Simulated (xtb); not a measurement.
xtb input (GFN2-xTB):

```bash
xtb mol.xyz --gfn 2 --ohess tight --chrg 0 --uhf 1
```
mol.xyz:
```
9

O      1.96644325     0.01615924     0.11156056
C      0.57669767     0.13795555     0.03968817
C     -0.19636792     1.25344344    -0.02539733
C     -1.45893379     0.69483385    -0.07815121
C     -1.42150393    -0.63505584    -0.03285597
O     -0.09312272    -1.00609885     0.02702231
H      2.15346923    -0.90387353     0.10641113
H      0.12459939     2.23002578    -0.02085144
H     -2.15963346    -1.52449334    -0.06493274
```

End of the output:

```
optimized geometry written to: xtbopt.xyz

           -------------------------------------------------
          | TOTAL ENERGY              -18.097648857691 Eh   |
          | TOTAL ENTHALPY            -18.032456782399 Eh   |
          | TOTAL FREE ENERGY         -18.066277738837 Eh   |
          | GRADIENT NORM               0.000204250170 Eh/α |
          | HOMO-LUMO GAP               4.021608051114 eV   |
           -------------------------------------------------

------------------------------------------------------------------------
------------------------------------------------------------------------
 total:
 SCF:
 ANC optimizer:
 analytical hessian:
```
